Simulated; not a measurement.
The gradient vanishes at this geometry of ClH3In (charge -1), reached from a start meant as [InH3Cl]−, here in pieces H3In + Cl.

```xyz
5

In    -0.3846     0.0000     0.0000
Cl     2.5948     0.0000     0.0000
H      0.0053     1.6814     0.0000
H     -2.2208     0.0000     0.0000
H      0.0053    -1.6814     0.0000
```
Charge -1, spin multiplicity 1.

**Question.** A frequency calculation with frozen-core CCSD(T)/def2-TZVPD with def2 ECPs, restricted follows. What does it show?

**Answer.** First-order saddle, 492i cm⁻¹. Harmonic wavenumbers (cm⁻¹): 492i, 75, 377, 586, 681, 744, 1466, 1761, 1817. The lowest imaginary mode moves mainly H4, H3, H5. Stepping along it and relaxing lowers the energy by 1.60 eV: it rearranges (formed In1–Cl2), and the centre is tetrahedral, SMILES [Cl][InH3-], and the point group is then C3v (minimum). Frozen orbitals beyond the core potentials: 9. At the first point: Which piece holds the charge is not read from the run.
